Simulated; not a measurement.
Values are calculated unless marked as measured or tabulated.
Bh32+, 75 electrons, occupied as [Xe] 4f14 5d(3/2: 4, 5/2: 3).

Code: a radial shooting solver on a logarithmic mesh with Libxc functionals. Model: Dirac Kohn-Sham, PBE, spin-unpolarised, spherical densities, finite nucleus; Fermi nuclear charge, rms radius 5.97 fm (estimated from 0.836 A^(1/3) + 0.57 fm).

Energy parts (eV):
total: -1125258.07
kinetic: 1535227.80
electron-nucleus: -2976266.83
Hartree: 332107.01
exchange-correlation: -16326.05

Orbitals (lengths in bohr, moments of r in powers of bohr):
1s1/2: occ. 2; eigenvalue (eV) -170207.6; <r^2> 0.0001652; <r^4> 8.338e-08; <1/r> 166.1
2s1/2: occ. 2; eigenvalue (eV) -34594.46; <r^2> 0.002367; <r^4> 0.00001033; <1/r> 43.79
2p1/2: occ. 2; eigenvalue (eV) -33654.01; <r^2> 0.001554; <r^4> 5.528e-06; <1/r> 44.11
2p3/2: occ. 4; eigenvalue (eV) -25263.83; <r^2> 0.002704; <r^4> 0.00001445; <1/r> 27.22
3s1/2: occ. 2; eigenvalue (eV) -9843.654; <r^2> 0.01549; <r^4> 0.0003682; <1/r> 15.54
3p1/2: occ. 2; eigenvalue (eV) -9392.467; <r^2> 0.01362; <r^4> 0.0003005; <1/r> 15.53
3p3/2: occ. 4; eigenvalue (eV) -7381.979; <r^2> 0.01957; <r^4> 0.0006001; <1/r> 11.03
3d3/2: occ. 4; eigenvalue (eV) -6675.945; <r^2> 0.01440; <r^4> 0.0003646; <1/r> 10.93
3d5/2: occ. 6; eigenvalue (eV) -6312.878; <r^2> 0.01592; <r^4> 0.0004371; <1/r> 10.20
4s1/2: occ. 2; eigenvalue (eV) -3395.443; <r^2> 0.06942; <r^4> 0.006880; <1/r> 6.677
4p1/2: occ. 2; eigenvalue (eV) -3178.900; <r^2> 0.06765; <r^4> 0.006685; <1/r> 6.590
4p3/2: occ. 4; eigenvalue (eV) -2609.782; <r^2> 0.09153; <r^4> 0.01207; <1/r> 5.057
4d3/2: occ. 4; eigenvalue (eV) -2271.485; <r^2> 0.08725; <r^4> 0.01152; <1/r> 4.894
4d5/2: occ. 6; eigenvalue (eV) -2174.430; <r^2> 0.09409; <r^4> 0.01332; <1/r> 4.634
4f5/2: occ. 6; eigenvalue (eV) -1732.033; <r^2> 0.08093; <r^4> 0.01096; <1/r> 4.423
4f7/2: occ. 8; eigenvalue (eV) -1703.610; <r^2> 0.08389; <r^4> 0.01171; <1/r> 4.326
5s1/2: occ. 2; eigenvalue (eV) -1480.909; <r^2> 0.2565; <r^4> 0.08974; <1/r> 3.192
5p1/2: occ. 2; eigenvalue (eV) -1384.009; <r^2> 0.2645; <r^4> 0.09643; <1/r> 3.105
5p3/2: occ. 4; eigenvalue (eV) -1206.929; <r^2> 0.3393; <r^4> 0.1572; <1/r> 2.549
5d3/2: occ. 4; eigenvalue (eV) -1059.599; <r^2> 0.3640; <r^4> 0.1845; <1/r> 2.403
5d5/2: occ. 3; eigenvalue (eV) -1030.117; <r^2> 0.3854; <r^4> 0.2063; <1/r> 2.311

The highest occupied level is 5d5/2 at -1030.1 eV. For comparison, the ionisation energy in NIST's Atomic Spectra Database is 1049 eV (theoretical). In exact Kohn-Sham theory the highest level is minus the ionisation energy, but local and semilocal functionals leave it too shallow, through self-interaction and a potential that decays too fast; potentials with the right tail come closer.

Beside tabulated values, note that spin-unpolarised runs miss the spin-polarisation part of the exchange energy of open shells.

Timing: the run behind this needed 0.13 s of wall time on one thread (processor not recorded).
